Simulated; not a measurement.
Charge is removed step by step from the 3d down level of U+, starting from [Ar] 3d(up 5, down 5) 4s2 4p6 4d10 4f14 5s2 5p6 5d10 5f3 6s2 6p6 7s2. All-electron calculation, scalar-relativistic Kohn-Sham, PBE, spin-polarised, spherical densities, finite nucleus; open shells are filled with parallel spins first (spin-orbit coupling, left out, can overturn this in heavy ions); Fermi nuclear charge, rms radius 5.8571 fm. Program: a radial shooting solver on a logarithmic mesh with Libxc functionals.

removed (e),E - E(0) (eV),eigenvalue (eV),E minus straight line (eV)
0,0.000,-3581.7,0.000
0.25,896.31,-3605.2,-8.884
0.5,1798.5,-3628.9,-11.878
0.75,2706.6,-3652.8,-8.932
1,3620.8,-3676.9,0.000

Removing the whole electron costs 3620.8 eV by Delta-SCF, against 3581.7 eV from minus the eigenvalue at the starting occupation. Slater's transition state (half an electron removed) gives 3628.9 eV. Integrating minus the eigenvalue over the occupation (Janak's theorem) gives 3629.0 eV. In this scalar-relativistic scheme the density is built from large components alone, so the theorem holds only approximately. The mean slope of the eigenvalue, de/dn, is 95.2 eV per electron.

Timing: 5 timed runs behind this took 0.42 to 0.45 s of wall time each (median 0.45 s), on one thread (processor not recorded).
